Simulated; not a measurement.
Values are calculated unless marked as measured or tabulated.
Spin polarisation of the 5f8 shell in the curium ion Cm2+. Start: [Rn] 5f(up 4, down 4); electrons of 5f are moved from spin down to spin up, other shells keep equal spins. Code: a radial shooting solver on a logarithmic mesh with Libxc functionals. Model: scalar-relativistic Kohn-Sham, r2SCAN, spin-polarised, spherical densities, finite nucleus; meta-GGA in the generalised Kohn-Sham scheme; Fermi nuclear charge, rms radius of each element as measured or else 0.836 A^(1/3) + 0.57 fm.

moment (Bohr magnetons)  E - E(0) (eV)  e(5f up) (eV)  e(5f down) (eV)  6p down minus up (eV)  6s down minus up (eV)
0                                0.000        -16.573          -16.573                  0.000                  0.000
1                               -0.184        -16.926          -16.190                  0.422                  0.640
2                               -0.737        -17.249          -15.775                  0.846                  1.283
3                               -1.660        -17.541          -15.326                  1.273                  1.929
4                               -2.954        -17.803          -14.841                  1.705                  2.580
5                               -4.624        -18.032          -14.318                  2.144                  3.239
6                               -6.672        -18.228          -13.753                  2.595                  3.905

At moment 6 the spin-polarisation energy is -6.672 eV and the 5f exchange splitting 4.476 eV, that is 0.746 eV per Bohr magneton; E = -I m^2/4 would give I = 0.741 eV.

Run times: 7 timed runs behind this needed 0.27 to 0.37 s of wall time each (median 0.31 s), on one thread (processor not recorded).
